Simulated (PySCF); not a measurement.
How the functional moves excitation energies

Species: C4H9FGe.
Geometry (PBE0-D3(BJ)/def2-SVP, Å), atoms numbered from 1 in this order:
```
atom  x, y, z in Å
C1     2.4730    0.3776    0.7935
C2     1.1549    0.2102    0.9248
C3     0.1927   -0.0141   -0.1943
Ge4   -0.9663    1.5864   -0.4193
C5    -0.6574   -1.2478    0.0459
F6    -1.6933   -1.3113   -0.8573
H7     2.9591    0.3435   -0.1870
H8     3.1117    0.5636    1.6604
H9     0.7169    0.2545    1.9320
H10    0.7438   -0.1269   -1.1431
H11   -1.7321    1.5450   -1.7514
H12   -0.0636    2.8333   -0.3797
H13   -1.9652    1.6397    0.7547
H14   -1.0868   -1.2271    1.0639
H15   -0.0560   -2.1681   -0.0549
```

Linear-response calculations in the def2-SVPD basis (PySCF; singlets by full response, triplets Tamm–Dancoff, core orbitals frozen in the response; HF means time-dependent Hartree–Fock). 'Strongest' is the level of largest summed f among the singlets computed (10 roots, of which the last may lack a degenerate partner); it can jump between rows when another state enters that window. S1 is the lowest singlet of each run and needn't be the same state throughout; f(S1) is that of one state. The structure is a single PBE0-D3(BJ)/def2-SVP conformer in the gas phase; no vibrational or solvent corrections. The LDA/def2-SVPD calculation is non-relativistic and has no spin–orbit coupling, an omission that weighs most on germanium.

```json
{"functional": "LDA", "kind": "LDA", "S1 (eV)": "5.86", "f(S1)": "0.249", "strongest (eV)": "5.86", "T1 (eV)": "4.38", "HOMO (eV)": "-6.46", "gap (eV)": "4.93", "ionisation energy, ΔSCF (eV)": "9.27"}
{"functional": "PBE", "kind": "GGA", "S1 (eV)": "5.95", "f(S1)": "0.281", "strongest (eV)": "5.95", "T1 (eV)": "4.19", "HOMO (eV)": "-6.29", "gap (eV)": "5.00", "ionisation energy, ΔSCF (eV)": "9.07"}
{"functional": "B3LYP", "kind": "global hybrid, 20% exact exchange", "S1 (eV)": "6.34", "f(S1)": "0.390", "strongest (eV)": "6.34", "T1 (eV)": "4.20", "HOMO (eV)": "-7.16", "gap (eV)": "6.60", "ionisation energy, ΔSCF (eV)": "9.25"}
{"functional": "BHandHLYP", "kind": "global hybrid, 50% exact exchange", "S1 (eV)": "6.75", "f(S1)": "0.477", "strongest (eV)": "6.75", "T1 (eV)": "4.08", "HOMO (eV)": "-8.31", "gap (eV)": "8.97", "ionisation energy, ΔSCF (eV)": "9.23"}
{"functional": "CAM-B3LYP", "kind": "range-separated hybrid", "S1 (eV)": "6.65", "f(S1)": "0.436", "strongest (eV)": "6.65", "T1 (eV)": "4.18", "HOMO (eV)": "-8.66", "gap (eV)": "9.37", "ionisation energy, ΔSCF (eV)": "9.39"}
{"functional": "wB97X-D", "kind": "range-separated hybrid", "S1 (eV)": "6.67", "f(S1)": "0.434", "strongest (eV)": "6.67", "T1 (eV)": "4.30", "HOMO (eV)": "-9.17", "gap (eV)": "10.61", "ionisation energy, ΔSCF (eV)": "9.32"}
{"functional": "LC-wPBE", "kind": "range-separated hybrid", "S1 (eV)": "6.93", "f(S1)": "0.472", "strongest (eV)": "6.93", "T1 (eV)": "4.06", "HOMO (eV)": "-9.98", "gap (eV)": "11.81", "ionisation energy, ΔSCF (eV)": "9.50"}
{"functional": "HF", "kind": "Hartree–Fock", "S1 (eV)": "7.05", "f(S1)": "0.558", "strongest (eV)": "7.05", "T1 (eV)": "3.60", "HOMO (eV)": "-9.72", "gap (eV)": "12.02", "ionisation energy, ΔSCF (eV)": "not settled"}
```

What does PBE0 (global hybrid, 25% exact exchange) give?

S1 (eV) 6.47, f(S1) 0.400, strongest (eV) 6.47, T1 (eV) 4.12, HOMO (eV) -7.36, gap (eV) 7.04, ionisation energy, ΔSCF (eV) 9.24. S1 runs from 5.86 eV (LDA) to 7.05 eV (HF), a spread of 1.19 eV, while the orbital gap spreads over 7.1 eV. Along PBE (0%), B3LYP (20%), PBE0 (25%), BHandHLYP (50%), HF (100%) S1 rises with the share of exact exchange. −ε(HOMO) comes closest to its own ΔSCF ionisation energy with wB97X-D (-0.16 eV) and misses most with LDA (-2.81 eV). 'Not settled' means that the ion's SCF failed to converge or may have ended in another state than the lowest.

Time and hardware: 9 timed runs behind this (inputs of 15 atoms) took 25 s to 2.1 min of wall time each (median 68 s), on one thread of Intel Xeon Platinum 8488C (where recorded). Among them: TDDFT HF/def2-SVPD, 25 s; TDDFT CAM-B3LYP/def2-SVPD, 62 s; TDDFT B3LYP/def2-SVPD, 68 s; TDDFT BHandHLYP/def2-SVPD, 72 s; TDDFT LDA/def2-SVPD, 77 s; TDDFT PBE/def2-SVPD, 2.1 min. Each time covers all that its run computed. Some hosts were shared with other jobs.
